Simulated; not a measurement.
Initial-state core-level shifts of the curium ion Cm+ when its valence configuration changes from [Rn] 5f7 7s2. All-electron calculation, scalar-relativistic Kohn-Sham, PBE, spin-polarised, spherical densities, point nucleus; open shells are filled with parallel spins first (spin-orbit coupling, left out, can overturn this in heavy ions). Program: a radial shooting solver on a logarithmic mesh with Libxc functionals. Shifts are changes of the shell-averaged eigenvalues in eV (positive: less bound).

valence,2p,3s,6s,6p
5f7 6d1 7s1,+1.526,+1.482,+1.658,+1.563
5f8 7s1,+6.169,+6.439,+4.790,+3.940
5f6 7s2 7p1,-8.848,-9.205,-6.769,-5.631
5f7 7p2,-2.870,-2.865,-2.863,-2.742
5f6.5 6d0.5 7s2,-2.778,-2.969,-1.793,-1.336
5f6 6d1 7s2,-5.619,-6.018,-3.562,-2.641
5f5 7s2 7p2,-18.203,-18.979,-13.510,-11.157
5f6.5 7s2 7p0.5,-4.358,-4.528,-3.388,-2.831
5f7 7s1 7p1,-1.410,-1.414,-1.372,-1.302

Run times: 10 timed runs behind this took 0.41 to 0.45 s of wall time each (median 0.43 s), on one thread (processor not recorded).
